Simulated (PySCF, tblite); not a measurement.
Isomers of C4H12ClNSi3. All values are computed: GFN2-xTB (tblite) harmonic vibrations without scaling, gas phase. This tight-binding method is rough: wavenumbers can miss measured ones by several per cent, in bad cases by 10 to 20. Modes of hydrogen on silicon can be 10 to 20 % off. One conformer each.

Electronic energies: PBE0/pcSseg-1 single points on the GFN2-xTB geometries (PySCF, gas phase).

```csv
SMILES,"electronic energy, lowest = 0 (kcal/mol)"
C=C/C([SiH2][SiH2]N)=C(/[SiH3])Cl,91.6
C=C(C)[Si@]1(Cl)C[SiH2]N1[SiH3],0.0
CC#C[C@@H]([SiH2]Cl)N([SiH3])[SiH3],73.1
C=C/C([SiH2][SiH2]N)=C(\[SiH3])Cl,90.8
N#CC[SiH2][C@@H](C[SiH3])[SiH2]Cl,49.1
```

Problem. How do GFN2-xTB zero-point energies change the relative energies?

Solution. 
```
                             SMILES  ZPE (kcal/mol)  of it from modes above 1550 cm⁻¹  electronic (kcal/mol)  with ZPE, lowest = 0 (kcal/mol)  lowest mode (cm⁻¹)  rings
    C=C(C)[Si@]1(Cl)C[SiH2]N1[SiH3]            90.5                              48.9                    0.0                              0.0                  28      1
  N#CC[SiH2][C@@H](C[SiH3])[SiH2]Cl            87.0                              47.1                   49.1                             45.6                  20      0
CC#C[C@@H]([SiH2]Cl)N([SiH3])[SiH3]            84.9                              46.2                   73.1                             67.5                  9i      0
  C=C/C([SiH2][SiH2]N)=C(\[SiH3])Cl            85.8                              50.0                   90.8                             86.0                  25      0
  C=C/C([SiH2][SiH2]N)=C(/[SiH3])Cl            85.5                              49.8                   91.6                             86.7                  8i      0
```

The zero-point energies span 5.6 kcal/mol, from `CC#C[C@@H]([SiH2]Cl)N([SiH3])[SiH3]` to `C=C(C)[Si@]1(Cl)C[SiH2]N1[SiH3]`. Slightly imaginary modes are left out of the zero-point energy: `CC#C[C@@H]([SiH2]Cl)N([SiH3])[SiH3]` 9.4i cm⁻¹ and `C=C/C([SiH2][SiH2]N)=C(/[SiH3])Cl` 8.3i cm⁻¹. The order is unchanged.

Problem. And how do the electronic energies of GFN2-xTB itself compare?

Solution. `C=C(C)[Si@]1(Cl)C[SiH2]N1[SiH3]` 0.0; `N#CC[SiH2][C@@H](C[SiH3])[SiH2]Cl` 40.9; `CC#C[C@@H]([SiH2]Cl)N([SiH3])[SiH3]` 14.6; `C=C/C([SiH2][SiH2]N)=C(\[SiH3])Cl` 70.0; `C=C/C([SiH2][SiH2]N)=C(/[SiH3])Cl` 71.6 kcal/mol, lowest = 0. Against the energies above, taken from the same isomer `C=C(C)[Si@]1(Cl)C[SiH2]N1[SiH3]`, the largest difference is 58.5 kcal/mol.

Wall-clock times with 21 atoms in the input: PBE0/pcSseg-1 NMR shielding in PySCF (5 runs), 66 to 79 s each. They ran on one thread of Arm Neoverse V1. Each time covers all that its run computed. The hosts were shared, so the times are rough.
